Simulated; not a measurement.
Species: the seaborgium ion Sg+. Configuration: [Rn] 5f12 6d5 7s2 (not the ground configuration). Calculated with a radial shooting solver on a logarithmic mesh with Libxc functionals: Dirac Kohn-Sham, PBE, spin-unpolarised, spherical densities, point nucleus; open shells are shared between the two j in proportion to 2j + 1.

Normalised radial functions P(r) = r R(r) (large component), r in bohr:

r	6p1/2	5f7/2	6d3/2
0.001404	0.0396	0.0000	0.0001
0.002233	0.0575	0.0000	0.0003
0.00358	0.0853	0.0000	0.0009
0.005694	0.1257	0.0000	0.0026
0.009056	0.1786	0.0002	0.0073
0.01452	0.2273	0.0013	0.0206
0.02309	0.2137	0.0064	0.0529
0.03673	0.0512	0.0286	0.1157
0.05888	-0.2390	0.1098	0.1867
0.09364	-0.2570	0.3165	0.1421
0.1489	0.2651	0.6088	-0.1188
0.2388	0.2796	0.5511	-0.2420
0.3797	-0.5704	-0.2868	0.1920
0.6039	-0.0139	-1.1400	0.3283
0.9682	1.0990	-0.9833	-0.3909
1.54	0.7084	-0.3861	-0.8162
2.449	0.1303	-0.0705	-0.5558
3.926	0.0053	-0.0044	-0.1727
6.245	0.0000	-0.0001	-0.0209

6p1/2: eigenvalue -76.757 eV, 4 radial nodes at r = 0.0401, 0.121, 0.279, 0.607 bohr, <r> = 1.15 bohr, 90 % of the charge inside 1.64 bohr. 5f7/2: eigenvalue -48.019 eV, 1 radial node at r = 0.335 bohr, <r> = 0.844 bohr, 90 % of the charge inside 1.29 bohr. 6d3/2: eigenvalue -15.454 eV, 3 radial nodes at r = 0.124, 0.322, 0.774 bohr, <r> = 1.91 bohr, 90 % of the charge inside 2.89 bohr.

The run behind this needed 0.31 s of wall time on one thread (processor not recorded).
